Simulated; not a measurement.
Total energies of Co(NO)(CO)2(CNMe) (C4H3CoN2O3) from the program at PBE-D4/def2-TZVP, gas phase (1 Eh = 27.2114 eV = 2625.5 kJ/mol). The reference geometry is relaxed at r2SCAN-D4/def2-SVP.

```xyz
13

Co    0.545   -1.247   -0.664
N     2.068   -1.711   -0.262
O     3.140   -2.064   -0.001
C    -0.747   -2.415   -0.289
O    -1.563   -3.190   -0.046
C     0.284   -0.869   -2.385
O     0.140   -0.641   -3.504
C    -0.032    0.275    0.182
N    -0.377    1.252    0.741
C    -0.782    2.416    1.419
H    -0.846    2.225    2.502
H    -1.770    2.741    1.060
H    -0.060    3.229    1.247
```

| state | geometry | energy (Eh) |
| --- | --- | --- |
| charge 0 singlet | reference | -1871.70715 |
| charge 1 doublet | reference | -1871.40558 |
| charge 0 triplet | relaxed at r2SCAN-D4/def2-SVP | -1871.64968 |
| free Co atom (quartet) | – | -1382.48419 |
| free N atom (quartet) | – | -54.53214 |
| free O atom (triplet) | – | -75.00967 |
| free C atom (triplet) | – | -37.79597 |
| free H atom (doublet) | – | -0.49962 |

**Question.** Work out the vertical ionisation energy to the doublet.

**Answer.** E(charge 1 doublet) − E(charge 0 singlet) = -1871.40558 − (-1871.70715) = 0.30157 Eh = 8.21 eV. For comparison, −ε of the highest occupied level is 5.55 eV at this level, 2.66 eV less.

**Question.** Which of the charge 0 states is lowest, and how far above it are the others?

**Answer.** The singlet. triplet: -1871.64968 − (-1871.70715) = 0.05747 Eh = 150.9 kJ/mol.

**Question.** What is the binding energy per atom against free atoms?

**Answer.** Atoms: 1 × (-1382.48419) + 2 × (-54.53214) + 3 × (-75.00967) + 4 × (-37.79597) + 3 × (-0.49962) = -1869.26022 Eh. Binding: -1869.26022 − (-1871.70715) = 2.44693 Eh = 66.58 eV, or 5.12 eV for each of 13 atoms (no zero-point energy, no counterpoise term).

Cost: 3 timed runs behind this (PBE-D4/def2-TZVP single point; inputs of 13 atoms) took 6.5 to 26 s of wall time each, on 4 threads of Arm Neoverse V1. Launch command: `dft run in.yaml --threads 4 --pin off --events-out ev --progress --plain --max-ram 4787MiB`. The hosts were shared, so the times are rough. The program was a development build.
